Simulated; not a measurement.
Input (HF/3-21G): The .json file is the Basis Set Exchange's 3-21G.

Input:
```yaml
crystal:
  periodic: [false, false, false]
  atoms:
    - {symbol: Si, position_ang: [-1.25950036, -0.18244882, 0.30764582]}
    - {symbol: P, position_ang: [1.17312219, 0.16010068, -0.28396522]}
    - {symbol: H, position_ang: [-1.74456431, 0.53326723, -0.98083766]}
    - {symbol: H, position_ang: [-1.29899000, 1.10040694, 1.17968242]}
    - {symbol: H, position_ang: [1.33542864, -1.00066061, -1.11447532]}
    - {symbol: H, position_ang: [1.74429783, -0.48024022, 0.86806737]}
basis:
  gaussian:
    orbitals: 3-21G.json
hamiltonian:
  xc: {name: HF}
total_charge: -1
phonons: {temperatures: {t_min: 298.15, t_max: 298.15, t_step: 100}}
```

Output:

```
WARN dft: RAYON_NUM_THREADS=1 ignored (pool sized by the plan → 1); use --threads N
Functional definition: HF
integrals: 0.00 GiB planned
395 factors; integrals over basis functions are off by at most 3.8e-4 eV
mean field: 0.06 GiB planned
mean field evaluation 1: about -17106.6874 eV, gradient 1.2e1 eV
mean field evaluation 2: about -17106.6872 eV, gradient 1.2e1 eV
mean field evaluation 4: about -17107.4724 eV, gradient 1.0e0 eV
mean field evaluation 8: about -17107.4814 eV, gradient 2.0e-5 eV
mean field -17107.48136838 eV, -628.6883444205 hartree, gradient 1.1e-5 eV, S^2 0.000000; 0 other end points of the search recorded, 0 dependent functions left out
the calculation of the forces begins
reference -17107.48136838 eV, -628.6883444205 hartree; 17, 17 occupied and 17, 17 virtual orbitals, 395 factors
these checks for a lower state are left out or cut short: stability, starts, cluster_reference, orbital_swaps, neighbouring_geometries, increment
integrals: 0.00 GiB planned
395 factors; integrals over basis functions are off by at most 3.8e-4 eV
mean field: 0.06 GiB planned
mean field evaluation 16: about -17107.4813 eV, gradient 1.5e-4 eV
mean field -17107.48131725 eV, -628.6883425415 hartree, gradient 1.5e-6 eV, S^2 0.000000; 0 other end points of the search recorded, 0 dependent functions left out
the calculation of the forces begins
reference -17107.48131725 eV, -628.6883425415 hartree; 17, 17 occupied and 17, 17 virtual orbitals, 395 factors
these checks for a lower state are left out or cut short: stability, starts, cluster_reference, orbital_swaps, neighbouring_geometries, increment
integrals: 0.00 GiB planned
395 factors; integrals over basis functions are off by at most 3.8e-4 eV
mean field: 0.06 GiB planned
mean field -17107.48131444 eV, -628.6883424383 hartree, gradient 1.3e-6 eV, S^2 0.000000; 0 other end points of the search recorded, 0 dependent functions left out
the calculation of the forces begins
reference -17107.48131444 eV, -628.6883424383 hartree; 17, 17 occupied and 17, 17 virtual orbitals, 395 factors
these checks for a lower state are left out or cut short: stability, starts, cluster_reference, orbital_swaps, neighbouring_geometries, increment
integrals: 0.00 GiB planned
395 factors; integrals over basis functions are off by at most 3.8e-4 eV
mean field: 0.06 GiB planned
mean field evaluation 32: about -17107.4813 eV, gradient 8.1e-7 eV
mean field -17107.48132907 eV, -628.6883429759 hartree, gradient 8.1e-7 eV, S^2 0.000000; 0 other end points of the search recorded, 0 dependent functions left out
the calculation of the forces begins
reference -17107.48132907 eV, -628.6883429759 hartree; 17, 17 occupied and 17, 17 virtual orbitals, 395 factors
these checks for a lower state are left out or cut short: stability, starts, cluster_reference, orbital_swaps, neighbouring_geometries, increment
integrals: 0.00 GiB planned
395 factors; integrals over basis functions are off by at most 3.8e-4 eV
mean field: 0.06 GiB planned
mean field -17107.48132957 eV, -628.6883429943 hartree, gradient 2.3e-6 eV, S^2 0.000000; 0 other end points of the search recorded, 0 dependent functions left out
the calculation of the forces begins
reference -17107.48132957 eV, -628.6883429943 hartree; 17, 17 occupied and 17, 17 virtual orbitals, 395 factors
these checks for a lower state are left out or cut short: stability, starts, cluster_reference, orbital_swaps, neighbouring_geometries, increment
integrals: 0.00 GiB planned
395 factors; integrals over basis functions are off by at most 3.8e-4 eV
mean field: 0.06 GiB planned
mean field -17107.48130392 eV, -628.6883420518 hartree, gradient 1.6e-6 eV, S^2 0.000000; 0 other end points of the search recorded, 0 dependent functions left out
the calculation of the forces begins
reference -17107.48130392 eV, -628.6883420518 hartree; 17, 17 occupied and 17, 17 virtual orbitals, 395 factors
these checks for a lower state are left out or cut short: stability, starts, cluster_reference, orbital_swaps, neighbouring_geometries, increment
integrals: 0.00 GiB planned
395 factors; integrals over basis functions are off by at most 3.8e-4 eV
mean field: 0.06 GiB planned
mean field -17107.48130442 eV, -628.6883420703 hartree, gradient 1.6e-6 eV, S^2 0.000000; 0 other end points of the search recorded, 0 dependent functions left out
the calculation of the forces begins
reference -17107.48130442 eV, -628.6883420703 hartree; 17, 17 occupied and 17, 17 virtual orbitals, 395 factors
these checks for a lower state are left out or cut short: stability, starts, cluster_reference, orbital_swaps, neighbouring_geometries, increment
integrals: 0.00 GiB planned
395 factors; integrals over basis functions are off by at most 3.8e-4 eV
mean field: 0.06 GiB planned
[...]
mean field evaluation 64: about -17107.4813 eV, gradient 4.4e-2 eV
mean field -17107.48131697 eV, -628.6883425314 hartree, gradient 1.6e-6 eV, S^2 0.000000; 0 other end points of the search recorded, 0 dependent functions left out
the calculation of the forces begins
reference -17107.48131697 eV, -628.6883425314 hartree; 17, 17 occupied and 17, 17 virtual orbitals, 395 factors
these checks for a lower state are left out or cut short: stability, starts, cluster_reference, orbital_swaps, neighbouring_geometries, increment
integrals: 0.00 GiB planned
395 factors; integrals over basis functions are off by at most 3.8e-4 eV
mean field: 0.06 GiB planned
mean field -17107.48135898 eV, -628.6883440751 hartree, gradient 1.1e-6 eV, S^2 0.000000; 0 other end points of the search recorded, 0 dependent functions left out
the calculation of the forces begins
reference -17107.48135898 eV, -628.6883440751 hartree; 17, 17 occupied and 17, 17 virtual orbitals, 395 factors
these checks for a lower state are left out or cut short: stability, starts, cluster_reference, orbital_swaps, neighbouring_geometries, increment
integrals: 0.00 GiB planned
395 factors; integrals over basis functions are off by at most 3.8e-4 eV
mean field: 0.06 GiB planned
mean field -17107.48135879 eV, -628.6883440683 hartree, gradient 1.2e-6 eV, S^2 0.000000; 0 other end points of the search recorded, 0 dependent functions left out
the calculation of the forces begins
reference -17107.48135879 eV, -628.6883440683 hartree; 17, 17 occupied and 17, 17 virtual orbitals, 395 factors
these checks for a lower state are left out or cut short: stability, starts, cluster_reference, orbital_swaps, neighbouring_geometries, increment
integrals: 0.00 GiB planned
395 factors; integrals over basis functions are off by at most 3.8e-4 eV
mean field: 0.06 GiB planned
mean field -17107.48135459 eV, -628.6883439139 hartree, gradient 2.3e-6 eV, S^2 0.000000; 0 other end points of the search recorded, 0 dependent functions left out
the calculation of the forces begins
reference -17107.48135459 eV, -628.6883439139 hartree; 17, 17 occupied and 17, 17 virtual orbitals, 395 factors
these checks for a lower state are left out or cut short: stability, starts, cluster_reference, orbital_swaps, neighbouring_geometries, increment
integrals: 0.00 GiB planned
395 factors; integrals over basis functions are off by at most 3.8e-4 eV
mean field: 0.06 GiB planned
mean field -17107.48135599 eV, -628.6883439654 hartree, gradient 2.6e-6 eV, S^2 0.000000; 0 other end points of the search recorded, 0 dependent functions left out
the calculation of the forces begins
reference -17107.48135599 eV, -628.6883439654 hartree; 17, 17 occupied and 17, 17 virtual orbitals, 395 factors
these checks for a lower state are left out or cut short: stability, starts, cluster_reference, orbital_swaps, neighbouring_geometries, increment
integrals: 0.00 GiB planned
395 factors; integrals over basis functions are off by at most 3.8e-4 eV
mean field: 0.06 GiB planned
mean field evaluation 96: about -17107.4813 eV, gradient 9.4e-5 eV
mean field -17107.48133671 eV, -628.6883432566 hartree, gradient 7.8e-7 eV, S^2 0.000000; 0 other end points of the search recorded, 0 dependent functions left out
the calculation of the forces begins
reference -17107.48133671 eV, -628.6883432566 hartree; 17, 17 occupied and 17, 17 virtual orbitals, 395 factors
these checks for a lower state are left out or cut short: stability, starts, cluster_reference, orbital_swaps, neighbouring_geometries, increment
integrals: 0.00 GiB planned
395 factors; integrals over basis functions are off by at most 3.8e-4 eV
mean field: 0.06 GiB planned
mean field -17107.48133618 eV, -628.6883432375 hartree, gradient 2.9e-6 eV, S^2 0.000000; 0 other end points of the search recorded, 0 dependent functions left out
the calculation of the forces begins
reference -17107.48133618 eV, -628.6883432375 hartree; 17, 17 occupied and 17, 17 virtual orbitals, 395 factors
these checks for a lower state are left out or cut short: stability, starts, cluster_reference, orbital_swaps, neighbouring_geometries, increment
integrals: 0.00 GiB planned
395 factors; integrals over basis functions are off by at most 3.8e-4 eV
mean field: 0.06 GiB planned
mean field -17107.48136110 eV, -628.6883441530 hartree, gradient 1.3e-6 eV, S^2 0.000000; 0 other end points of the search recorded, 0 dependent functions left out
the calculation of the forces begins
reference -17107.48136110 eV, -628.6883441530 hartree; 17, 17 occupied and 17, 17 virtual orbitals, 395 factors
these checks for a lower state are left out or cut short: stability, starts, cluster_reference, orbital_swaps, neighbouring_geometries, increment
integrals: 0.00 GiB planned
395 factors; integrals over basis functions are off by at most 3.8e-4 eV
mean field: 0.06 GiB planned
mean field -17107.48136172 eV, -628.6883441759 hartree, gradient 9.0e-7 eV, S^2 0.000000; 0 other end points of the search recorded, 0 dependent functions left out
the calculation of the forces begins
reference -17107.48136172 eV, -628.6883441759 hartree; 17, 17 occupied and 17, 17 virtual orbitals, 395 factors
these checks for a lower state are left out or cut short: stability, starts, cluster_reference, orbital_swaps, neighbouring_geometries, increment
integrals: 0.00 GiB planned
395 factors; integrals over basis functions are off by at most 3.8e-4 eV
mean field: 0.06 GiB planned
mean field -17107.48132814 eV, -628.6883429419 hartree, gradient 1.6e-6 eV, S^2 0.000000; 0 other end points of the search recorded, 0 dependent functions left out
the calculation of the forces begins
reference -17107.48132814 eV, -628.6883429419 hartree; 17, 17 occupied and 17, 17 virtual orbitals, 395 factors
these checks for a lower state are left out or cut short: stability, starts, cluster_reference, orbital_swaps, neighbouring_geometries, increment
integrals: 0.00 GiB planned
395 factors; integrals over basis functions are off by at most 3.8e-4 eV
mean field: 0.06 GiB planned
mean field evaluation 128: about -17107.4813 eV, gradient 9.5e-7 eV
mean field -17107.48132806 eV, -628.6883429389 hartree, gradient 1.1e-6 eV, S^2 0.000000; 0 other end points of the search recorded, 0 dependent functions left out
the calculation of the forces begins
reference -17107.48132806 eV, -628.6883429389 hartree; 17, 17 occupied and 17, 17 virtual orbitals, 395 factors
these checks for a lower state are left out or cut short: stability, starts, cluster_reference, orbital_swaps, neighbouring_geometries, increment
integrals: 0.00 GiB planned
395 factors; integrals over basis functions are off by at most 3.8e-4 eV
mean field: 0.06 GiB planned
mean field -17107.48134161 eV, -628.6883434370 hartree, gradient 2.7e-6 eV, S^2 0.000000; 0 other end points of the search recorded, 0 dependent functions left out
the calculation of the forces begins
reference -17107.48134161 eV, -628.6883434370 hartree; 17, 17 occupied and 17, 17 virtual orbitals, 395 factors
these checks for a lower state are left out or cut short: stability, starts, cluster_reference, orbital_swaps, neighbouring_geometries, increment
integrals: 0.00 GiB planned
395 factors; integrals over basis functions are off by at most 3.8e-4 eV
mean field: 0.06 GiB planned
mean field -17107.48134206 eV, -628.6883434535 hartree, gradient 2.2e-6 eV, S^2 0.000000; 0 other end points of the search recorded, 0 dependent functions left out
the calculation of the forces begins
reference -17107.48134206 eV, -628.6883434535 hartree; 17, 17 occupied and 17, 17 virtual orbitals, 395 factors
WARN: phonons: modes at or below zero, which the zero-point energy, F, S and C_V leave out: 1, the lowest at -55.07 cm⁻¹ …
Total energy: -17107.48136838 eV, -628.6883444205 hartree
Atom 0 at    -1.259500    -0.182449     0.307646 Å, force    -0.000144     0.000571    -0.000120 eV/Å
Atom 1 at     1.173122     0.160101    -0.283965 Å, force     0.000312    -0.000140    -0.000028 eV/Å
Atom 2 at    -1.744564     0.533267    -0.980838 Å, force     0.000035    -0.000280     0.000138 eV/Å
Atom 3 at    -1.298990     1.100407     1.179682 Å, force     0.000008    -0.000313     0.000009 eV/Å
Atom 4 at     1.335429    -1.000661    -1.114475 Å, force    -0.000122     0.000059    -0.000081 eV/Å
Atom 5 at     1.744298    -0.480240     0.868067 Å, force    -0.000089     0.000102     0.000082 eV/Å
Dipole moment:     0.366137    -0.058686    -0.060105 e Å
Vibrations: -55.07 319.30 557.68 585.09 814.98 839.65 1058.51 1226.17 1933.13 1956.71 2309.48 2318.59 cm⁻¹, zero-point energy 0.862886 eV
```

The blocks after the first are displaced geometries, from whose forces the wavenumbers follow. The negative wavenumber stands for an imaginary one: at this level the geometry is a first-order saddle, not a minimum, and the zero-point energy leaves that mode out.

The dipole moment of an ion depends on the origin.
